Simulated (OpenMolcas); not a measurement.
Yb4+: CASPT2 settings compared

```json
{
  "Program": "OpenMolcas",
  "Basis": "ANO-R1 [7s5p3d2f]",
  "Scalar Hamiltonian": "X2C, finite nucleus",
  "Active space": "12 electrons in 7 orbitals (4f)",
  "State averaging": "2S+1 = 3 even, 21 roots; 2S+1 = 1 even, 27 roots kept (CI in the orbitals of an earlier block)",
  "Spin-orbit coupling": "state interaction with AMFI integrals over the reference wave functions, term energies averaged over their components"
}
```

Methods on the same reference wave functions:
A. CASSCF
B. SS-CASPT2, IPEA 0.6 Eh, sigma2 regulariser 0.1 Eh (closed shells correlated: 5s 5p)
C. SS-CASPT2, IPEA 0.4 Eh, real shift 0.15 Eh (closed shells correlated: 5s 5p)
D. SS-CASPT2, IPEA 0.15 Eh, imaginary shift 0.4 Eh (closed shells correlated: 5s 5p)

Energies in cm⁻¹ above 4f¹² ³H₆, the measured ground level; measured values from the list in Tchang-Brillet, Wyart, Meftah and Ait Mammar, Atoms 6, 52 (2018).

```json
{"Level": "4f¹² ³H₆", "A": "0.0", "B": "0.0", "C": "0.0", "D": "0.0", "Measured": "0.0"}
{"Level": "4f¹² ³F₄ [55 %]", "A": "7260", "B": "6930", "C": "6900", "D": "6870", "Measured": "6112"}
{"Level": "4f¹² ³H₅", "A": "10060", "B": "10070", "C": "10070", "D": "10070", "Measured": "9580"}
{"Level": "4f¹² ³H₄ [56 %]", "A": "15625", "B": "15430", "C": "15420", "D": "15400", "Measured": "14405"}
{"Level": "4f¹² ³F₃", "A": "18660", "B": "17950", "C": "17890", "D": "17800", "Measured": "16372"}
{"Level": "4f¹² ³F₂", "A": "19857", "B": "19000", "C": "18940", "D": "18850", "Measured": "16877"}
{"Level": "4f¹² ¹G₄ [55 %]", "A": "25724", "B": "25760", "C": "25780", "D": "25800", "Measured": ""}
{"Level": "4f¹² ¹I₆", "A": "45571", "B": "44080", "C": "44060", "D": "44030", "Measured": "39038"}
{"Level": "4f¹² ³P₁", "A": "50192", "B": "47610", "C": "47520", "D": "47380", "Measured": "41081"}
{"Level": "4f¹² ³P₂ [64 %]", "A": "51473", "B": "49300", "C": "49230", "D": "49110", "Measured": "43120"}
{"Level": "4f¹² ³P₀", "A": "51811", "B": "49230", "C": "49140", "D": "49000", "Measured": "39792"}
```

Deviations, from unrounded energies. A percentage is the sum of absolute deviations over the sum of measured energies, with the sign that they share, or ± where signs differ.

```
                        Against measurement  Levels      A      B      C      D
             mean absolute deviation (cm-1)       9   4900   3700   3600   3600
      fine structure of the ground term (%)       2   +7.1   +6.3   +6.3   +6.2
other terms of the ground configuration (%)       7  +21.0  +15.7  +15.5  +15.1
```

B, C, D lie about equally close to measurement and A furthest from it. The largest miss of D in the table is 4f¹² ³P₀, by +9200 cm-1. The ranking rests on the paired levels alone, and a cruder setting can come out closer through cancelling errors.

Among B to D the level of the table that moves most is 4f¹² ³P₁, by 230 cm-1 (lowest in D, highest in B).

The mean deviations of B to D differ by less than CASPT2's widest spread within a term (540 cm-1), so their order carries little weight.

From A to B the spin-free energies of the other terms of 4f¹² shown, above ³H, scale by factors of 0.92 to 1.02.

The lowest spin-free term lies below A's lowest term by 0.388 hartree in B, 0.390 hartree in C, 0.393 hartree in D.

A closer look at single computed levels and their measured partners. Energies are in cm⁻¹, with the miss, computed minus measured, in parentheses; the term weight is the lowest over the columns.

```json
{"Level": "4f¹² ³P₁", "Measured": "41081", "A": "50192 (+9111)", "B": "47610 (+6529)", "C": "47520 (+6439)", "D": "47380 (+6299)", "Term weight %": "100", "Paired by": "name (listed term from a fit)", "Pair": "firm"}
{"Level": "4f¹² ³P₀", "Measured": "39792", "A": "51811 (+12019)", "B": "49230 (+9438)", "C": "49140 (+9348)", "D": "49000 (+9208)", "Term weight %": "100", "Paired by": "name (listed term from a fit)", "Pair": "firm"}
```

"Name" means that the configuration has one term of that name, and list and calculation one level of it with that J. These measured values were read from a digital text, not a scan. As paired, the computed order differs from the listed one for the levels of 4f¹² ³P. The spin-orbit step lacks a higher ¹S term of 4f¹², which would mix with 4f¹² ³P₀ and lower it. The pairing is firm, so the calculation misses by these amounts.

CASPT2 breaks the degeneracy within a term, and the mean is taken; among the terms shown or strongly mixed into the levels shown the widest spread is 540 cm-1 (4f¹² ¹I, D). Terms from blocks run as CI alone lack orbitals of their own. The basis is small and was not contracted for so high a charge. Without dynamic correlation the higher terms of the ground configuration tend to stand too high (concerns A). Some firmly paired levels miss their measured energy by over 15 % even with CASPT2 (concerns B, C, D). Measured partners are found by configuration, term and J, whatever the size of the miss. A level has none where the measured list used here lacks it or the names do not pair, as when under 55 % of the level is one term. A level without a partner can miss by more than the paired ones, and the real levels can be mixed otherwise than the computed ones. Only configurations of the active space appear. The table leaves out levels that lie high or whose names do not pair safely across all columns.

The term weight is that of the spin-free term in the level, not the purity of its configuration. A share in square brackets marks a mixed level and gives the weight of the term that names it, the lowest over the columns.

Cost: 4 timed runs behind this needed 8.9 to 16 s of wall time each, on one thread (processor not recorded). Launch command: `OMP_NUM_THREADS=1 MOLCAS_MEM=2252 MOLCAS_PROJECT=a pymolcas a.inp > a.log`.
